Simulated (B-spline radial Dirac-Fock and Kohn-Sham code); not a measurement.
## Characteristic X-ray lines: Ds¹⁴⁺

System: the Ds¹⁴⁺ ion in the configuration 1s2 2s2 2p6 3s2 3p6 3d10 4s2 4p6 4d10 4f14 5s2 5p6 5d10 5f10 6s2 6p6 (tabulated as the ground configuration, which this calculation does not bear out).

The run's input, task.json:

```json
{"items": [{
  "Z": 110,
  "q": 14,
  "cfg": [[1, 0, 2], [2, 0, 2], [2, 1, 6], [3, 0, 2], [3, 1, 6], [3, 2, 10], [4, 0, 2], [4, 1, 6], [4, 2, 10], [4, 3, 14], [5, 0, 2], [5, 1, 6], [5, 2, 10], [5, 3, 10], [6, 0, 2], [6, 1, 6]],
  "A": 282,
  "rrms": 6.0522,
  "do": ["binding"]
}]}
```

Command: `python xray_run.py task.json out`

These are calculated numbers from a radial finite-basis atomic code; the model is relaxed Dirac-Fock hole states (ΔSCF) with Breit and QED corrections and a finite nucleus. A line energy is the difference of two single-hole energies; the list is a selection of electric-dipole transitions between resolved j subshells. No correlation.

```
 line  energy (eV)  wavelength (Å)
 K-P3     181691.3        0.068239
 K-P2     181639.9        0.068258
 K-O3     181261.2        0.068401
 K-O2     181072.5        0.068472
 Kβ2'     179761.0        0.068972
Kβ2''     179093.7        0.069229
  Kβ1     174629.1        0.070999
  Kβ3     172288.8        0.071963
  Kα1     155592.3        0.079685
  Kα2     145937.8        0.084957
L1-P3      36828.8         0.33665
L1-P2      36777.4         0.33712
  Lγ4      36398.7         0.34063
L1-O2      36210.0         0.34240
L2-P1      35656.7         0.34772
  Lγ6      35485.9         0.34939
L2-O1      35025.6         0.35398
  Lγ3      34898.5         0.35527
  Lγ2      34231.2         0.36220
  Lγ1      34198.1         0.36255
```
